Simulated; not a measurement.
Values are calculated unless marked as measured or tabulated.
How relativity changes the ionisation of neutral astatine ([Hg] 6p5) to At+ ([Hg] 6p4). Spin-unpolarised spherical Kohn-Sham, PBEsol, point nucleus unless stated (finite: rms radius 5.5391 fm), a radial shooting solver on a logarithmic mesh with Libxc functionals. A level marked "c x" has the speed of light scaled by that factor and shares open shells by 2j + 1; other Dirac levels either fill j = l - 1/2 first or share by 2j + 1.

level                               E(At) (hartree)  E(At+) (hartree)  IE (eV)   HOMO  <r> HOMO (bohr)
non-rel.                                -21265.9036       -21265.5148   10.579     6p            2.682
scalar-rel.                             -22861.9921       -22861.6055   10.520     6p            2.628
scalar-rel., finite nucleus             -22854.0129       -22853.6263   10.522     6p            2.628
Dirac, 2j+1 shares                      -22921.6629       -22921.2684   10.736  6p3/2            2.749
Dirac, low j first                      -22921.6993       -22921.3508    9.484  6p3/2            2.761
Dirac, 2j+1 shares, finite nucleus      -22913.5661       -22913.1715   10.738  6p3/2            2.749
Dirac, c x 3                            -21417.9625       -21417.5737   10.580  6p3/2            2.687
Dirac, c x 5                            -21319.9460       -21319.5572   10.579  6p3/2            2.683
Dirac, c x 100                          -21266.0378       -21265.6490   10.579  6p3/2            2.682

NIST Atomic Spectra Database: 9.318 eV (measured). The relativistic part of the total energy of At is -1648 hartree (Dirac, 2j+1 shares, finite nucleus), 7.7 % of the non-relativistic value. Spin polarisation and multiplet splitting of open shells are left out at every level.

Beside tabulated values, note that relativity, absent from the non-relativistic runs, is large for the heavy elements, and spin-unpolarised runs miss the spin-polarisation part of the exchange energy of open shells, and scalar-relativistic runs lack spin-orbit coupling.

Timing: 18 timed runs behind this needed 0.14 to 0.22 s of wall time each (median 0.2 s), on one thread (processor not recorded).
